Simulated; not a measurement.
# Redistribution: Si(CH3)Cl3 + Si(CH3)2(SiH3)Cl → Si(CH3)(SiH3)Cl2 + Si(CH3)2Cl2

Species: Si(CH3)Cl3 (methyltrichlorosilane), singlet; Si(CH3)2(SiH3)Cl, singlet; Si(CH3)(SiH3)Cl2, singlet; Si(CH3)2Cl2 (dichlorodimethylsilane), singlet. The partners trade Cl for SiH3; both sit on Si, so the bond types are kept.

Shapes, held fixed at every level: PBE0-D4/def2-TZVP. Programs: an electronic-structure code. Electronic energies: no zero-point or thermal term.

Q: Estimate ΔE of this reaction.

A: The highest level, CCSD(T)/CBS estimate, gives ΔE = -11.3 kJ/mol; the levels span -11.8 to -10.2. The column of differences is taken from that level and isn't an error. No measured value is set beside it here. The CBS estimate extrapolates MP2 from def2-TZVPP and def2-QZVPP and adds CCSD(T) − MP2 in the triple-zeta set, cores frozen.

```json
{"level": "PBE-D4/def2-TZVPP", "kind": "GGA", "ΔE (kJ/mol)": "-10.2", "less CCSD(T)/CBS estimate": "+1.1"}
{"level": "r2SCAN-D4/def2-TZVPP", "kind": "meta-GGA", "ΔE (kJ/mol)": "-10.9", "less CCSD(T)/CBS estimate": "+0.4"}
{"level": "wB97X-V/def2-TZVPP", "kind": "range-separated hybrid", "ΔE (kJ/mol)": "-11.4", "less CCSD(T)/CBS estimate": "-0.1"}
{"level": "B2PLYP/def2-TZVPP", "kind": "double hybrid", "ΔE (kJ/mol)": "-11.8", "less CCSD(T)/CBS estimate": "-0.5"}
{"level": "MP2/def2-TZVPP", "kind": "perturbation theory", "ΔE (kJ/mol)": "-10.6", "less CCSD(T)/CBS estimate": "+0.7"}
{"level": "CCSD(T)/def2-TZVPP", "kind": "coupled cluster or CI", "ΔE (kJ/mol)": "-10.6", "less CCSD(T)/CBS estimate": "+0.7"}
{"level": "CCSD(T)/CBS estimate", "kind": "coupled cluster or CI", "ΔE (kJ/mol)": "-11.3", "less CCSD(T)/CBS estimate": "0.0"}
```

Cost: 23 of the runs behind this (inputs of 8 to 14 atoms) took 2 s to 3.9 min of wall time each (median 7 s), on 2 to 4 threads of AMD EPYC 7R13 or Arm Neoverse V1 (where recorded), plus one NVIDIA H100 GPU for 5 of the runs. Some hosts and some GPUs were shared, and the program was a development build.
